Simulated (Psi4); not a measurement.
ClMg (SMILES [Mg][Cl]), doublet, geometry from GFN2-xTB (such geometries of metal compounds can be far from the true shape) (the spin is typed, not shown lowest).

Input for Psi4:
```
memory 2 GB

molecule mol {
0 2
Mg   -0.000000   -0.000000   -1.267847
Cl    0.000000    0.000000    0.894951
}

set {
  basis 6-31g**
  reference uks
}

energy('svwn')
print_variables()
```

Problem. Predict the total energy from SVWN/6-31G** in Psi4.

Solution. -658.4471 Eh

Problem. Predict the <S^2> from SVWN/6-31G**.

Solution. 0.751

Problem. Estimate the nuclear repulsion energy that SVWN/6-31G** returns for this input.

Solution. 49.9132 Eh

Problem. Give the number of basis functions at the level SVWN/6-31G**.

Solution. 38

Problem. What dipole moment does SVWN/6-31G** give?

Solution. 3.10 D

These values belong to the state on which the SCF converged, which isn't shown to be the lowest.
